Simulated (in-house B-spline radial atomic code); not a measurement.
Radial electron density of Sg V (Sg4+), [Rn] 5f14 6d2. Method: Dirac-Kohn-Sham B97-1, spherical fractional occupations, Fermi nucleus of rms radius 5.96664 fm. Calculated with a radial B-spline atomic code at the basis-set limit.

Caution: exact exchange at fractional occupations of open shells leaves self-interaction of up to several eV.

Columns: r (bohr), 4πr²n(r) (electrons per bohr), bar.

```
0.000189    6.245 #
0.000236    8.602 ##
0.000295     11.7 ##
0.000369    15.74 ###
0.000461    20.91 ####
0.000576    27.52 ######
 0.00072    35.87 #######
  0.0009    46.25 ##########
 0.00113    59.22 ############
 0.00141    74.28 ###############
 0.00176    91.73 ###################
  0.0022    111.2 #######################
 0.00275    131.7 ###########################
 0.00343    151.2 ###############################
 0.00429      168 ###################################
 0.00537      179 #####################################
 0.00671    182.1 ######################################
 0.00839    176.7 ####################################
  0.0105    165.9 ##################################
  0.0131    156.4 ################################
  0.0164    156.7 ################################
  0.0205    171.6 ###################################
  0.0256    195.3 ########################################
   0.032    211.5 ############################################
    0.04    205.2 ##########################################
    0.05    183.2 ######################################
  0.0625    175.2 ####################################
  0.0782    196.3 #########################################
  0.0977    213.2 ############################################
   0.122    187.4 #######################################
   0.153    147.9 ###############################
   0.191    150.4 ###############################
   0.239    162.9 ##################################
   0.298    127.4 ##########################
   0.373    76.63 ################
   0.466    62.31 #############
   0.583     61.8 #############
   0.728    48.88 ##########
   0.911    32.35 #######
    1.14    20.31 ####
    1.42    11.57 ##
    1.78    5.238 #
    2.22    1.921 
    2.78   0.5545 
    3.48   0.1198 
    4.34  0.01662 
    5.43 0.001116 
    6.79 3.052e-05
```

On this grid the curve has 4 maxima, near 0.00671, 0.032, 0.0977, 0.239 bohr.

The 6d5/2 radial function P(r) = rR(r), positive near the nucleus, with its small component Q(r) (sign convention: Q ≈ (P' + κP/r)/2c):

```
r (bohr)         P           Q
 0.00537  0.001123  -0.0001458
 0.00839  0.003687   -0.000477
  0.0131    0.0114    -0.00147
  0.0205   0.03234   -0.004168
   0.032   0.07883    -0.01025
    0.05    0.1513    -0.02041
  0.0782    0.1848    -0.02872
   0.122   0.04014     -0.0205
   0.191    -0.226    0.005559
   0.298   -0.1203     0.01536
   0.466    0.3372   -0.002766
   0.728    0.1705   -0.009365
    1.14   -0.5483   0.0008427
    1.78   -0.8116    0.005498
    2.78   -0.4628    0.003194
    4.34  -0.09633   0.0006471
    6.79  -0.00435   2.844e-05
```

Time and hardware: the run behind this needed 2.8 s (wall time) on one thread (processor not recorded).
